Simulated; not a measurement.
Program: an electronic-structure code.

input.yaml

```yaml
crystal:
  periodic: [false, false, false]
  atoms:
    - { symbol: W, position_ang: [-0.143705, 0.029576, 0.602546] }
    - { symbol: H, position_ang: [1.835839, -0.285955, 1.101481] }
    - { symbol: H, position_ang: [1.791313, 0.497878, 1.153772] }
    - { symbol: H, position_ang: [0.342092, 1.639127, 0.171134] }
    - { symbol: H, position_ang: [-1.466415, 0.879236, -0.060698] }
    - { symbol: H, position_ang: [0.529486, -1.43249, -0.047378] }
    - { symbol: H, position_ang: [-1.354042, -0.875207, -0.18923] }
    - { symbol: "N", position_ang: [-0.427488, -0.119957, 2.484623] }
    - { symbol: H, position_ang: [-1.368559, -0.20129, 2.855862] }
    - { symbol: H, position_ang: [0.261478, -0.130918, 3.227889] }
magnetization:
  spin_polarized: true
  initial_magnetization: 1
basis:
  gaussian: { orbitals: def2-mTZVP }
hamiltonian:
  xc: pbe0
  dispersion: d4
neb:
  order_check: false
  images: 7
  f_tol: 0.2
  max_iterations: 8
  final_atoms:
    - { symbol: W, position_ang: [-0.31696315, 0.13508496, 0.07243127] }
    - { symbol: H, position_ang: [1.1663754, 0.2219747, 2.54625635] }
    - { symbol: H, position_ang: [1.27904306, -0.39432936, 0.21286455] }
    - { symbol: H, position_ang: [0.65892306, 1.46962165, 0.53664662] }
    - { symbol: H, position_ang: [-1.65145481, -0.44557278, 0.98390718] }
    - { symbol: H, position_ang: [-0.03157427, -1.48039305, 0.46742879] }
    - { symbol: H, position_ang: [-0.87483153, 0.41917127, -1.59219894] }
    - { symbol: "N", position_ang: [0.17587608, 0.08132468, 2.38546719] }
    - { symbol: H, position_ang: [-0.0853601, -0.81036851, 2.78963277] }
  initial_path: idpp
```

Launched with:

```bash
$ dft run input.yaml --threads 2 --pin off --max-ram 3072MiB --backend cpu --events-out ev --progress --plain --runs-dir out
```

What does the program answer?

The input was rejected before any iteration.

```
Error: invalid value for `neb.final_atoms`: lists 9 atoms but crystal.atoms has 10 — the final endpoint must contain the same atoms in the same order
```

The PBE0-D4/def2-mTZVP path search behind this (10 atoms in its input) lasted 0.03 s of wall time on 2 threads of Arm Neoverse V1. The host was shared with other jobs. The program was a development build.
